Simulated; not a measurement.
CoCl tetrafluorophthalocyanine (C32H12ClCoF4N8). Charge 0, multiplicity 3. Geometry PBE-D4/def2-SVP.

Cartesian coordinates in Å:
```
F 0.0609 4.4187 6.4488
C 0.2451 4.0245 5.1774
C 0.8602 4.9291 4.2835
C 1.0724 4.5628 2.9490
C 0.6613 3.2820 2.5518
C 0.0490 2.3955 3.4611
C -0.1782 2.7455 4.7974
C -0.2526 1.1817 2.7095
N -0.8653 0.1476 3.2592
C -1.1741 -0.9307 2.5602
N -0.9386 -1.1689 1.2149
C -1.3705 -2.4553 0.9375
N -1.2862 -3.1143 -0.2044
C -0.7355 -2.5770 -1.2797
N -0.1709 -1.3203 -1.4019
C 0.2384 -1.1758 -2.7133
N 0.7965 -0.1191 -3.2778
C 1.0246 0.9928 -2.6008
N 0.7405 1.2512 -1.2686
C 1.2165 2.5193 -0.9793
N 1.2099 3.1460 0.1837
C 0.7168 2.5848 1.2746
N 0.1670 1.3219 1.4008
C 1.7868 3.1162 -2.1783
C 2.3794 4.3655 -2.4060
C 2.8402 4.5970 -3.7052
F 3.4191 5.7749 -3.9909
C 2.7288 3.6440 -4.7455
C 2.1361 2.4019 -4.4999
C 1.6647 2.1505 -3.2012
C -0.0616 -2.3903 -3.4645
C 0.1491 -2.7335 -4.8053
C -0.2824 -4.0090 -5.1875
F -0.1034 -4.4011 -6.4603
C -0.9026 -4.9115 -4.2950
C -1.1108 -4.5468 -2.9594
C -0.6782 -3.2750 -2.5564
C -1.9453 -3.0503 2.1353
C -2.5191 -4.3074 2.3681
C -2.9601 -4.5472 3.6727
F -3.5197 -5.7331 3.9636
C -2.8446 -3.5958 4.7141
C -2.2679 -2.3471 4.4641
C -1.8202 -2.0859 3.1590
H 1.1615 5.9149 4.6657
H 1.5466 5.2482 2.2322
H -0.6566 2.0627 5.5124
H 2.4832 5.1207 -1.6154
H 3.1209 3.9096 -5.7378
H 2.0417 1.6417 -5.2883
H 0.6263 -2.0501 -5.5206
H -1.2115 -5.8942 -4.6793
H -1.5930 -5.2289 -2.2448
H -2.6159 -5.0656 1.5795
H -3.2164 -3.8700 5.7119
H -2.1612 -1.5921 5.2559
Co 0.1361 -0.0566 0.0369
Cl 2.1627 -0.8987 0.5865
```

LC-ωPBE has ω = 0.4 bohr⁻¹. Single mean-field runs in def2-SVP are fitted with def2-universal-jkfit. At HF/def2-SVP, LC-ωPBE/def2-SVP the charge 0 triplet is spin-contaminated (final ⟨S²⟩ up to 5.68, 2.00 for a pure state). The order of the spin states hangs on the level: the singlet lies 0.08 eV below the triplet at PBE0-D4/def2-SVP, but 2.83 eV above it at HF/def2-SVP.

(1) Estimate the α-spin orbital energies around the gap (eV) with HF/def2-SVP, PBE-D4/def2-SVP, r2SCAN-D4/def2-SVP, PBE0-D4/def2-SVP, LC-ωPBE/def2-SVP.

Results:

(1) 
```csv
orbital,HF/def2-SVP,PBE-D4/def2-SVP,r2SCAN-D4/def2-SVP,PBE0-D4/def2-SVP,LC-ωPBE/def2-SVP
HOMO−5,-10.22,-6.31,-6.69,-7.54,-10.02
HOMO−4,-10.20,-6.31,-6.67,-7.53,-9.98
HOMO−3,-9.88,-6.19,-6.50,-7.46,-9.92
HOMO−2,-9.81,-5.85,-6.30,-7.27,-9.84
HOMO−1,-9.63,-5.42,-5.90,-7.10,-9.54
HOMO,-7.78,-5.20,-5.36,-5.78,-7.57
LUMO,0.04,-3.92,-4.26,-3.44,-1.94
LUMO+1,0.19,-3.77,-3.87,-3.43,-1.78
LUMO+2,0.99,-3.75,-3.86,-3.34,-1.12
LUMO+3,2.21,-2.39,-2.40,-1.70,0.29
LUMO+4,2.50,-2.21,-2.20,-1.49,0.52
LUMO+5,2.64,-2.02,-1.99,-1.25,0.82
β HOMO,-7.80,-5.21,-5.38,-5.79,-7.58
β LUMO,0.05,-5.08,-4.96,-3.91,-2.12
```

Timing: 5 timed runs behind this (inputs of 58 atoms) took 44 to 65 s of wall time each (median 60 s), on one NVIDIA H100 GPU, with 4 threads of AMD EPYC 7R13. Of these: r2SCAN-D4/def2-SVP single point, 44 s; PBE-D4/def2-SVP single point, 60 s; PBE0-D4/def2-SVP single point, 63 s; LC-wPBE/def2-SVP single point, 65 s. Launch command: `dft run in.yaml --threads 4 --pin off --events-out ev --progress --plain --max-ram 66560MiB --backend cuda --devices 0, --max-vram 37GiB`. This isn't a like-for-like benchmark. The hosts and some GPUs were shared, and the program was a development build.
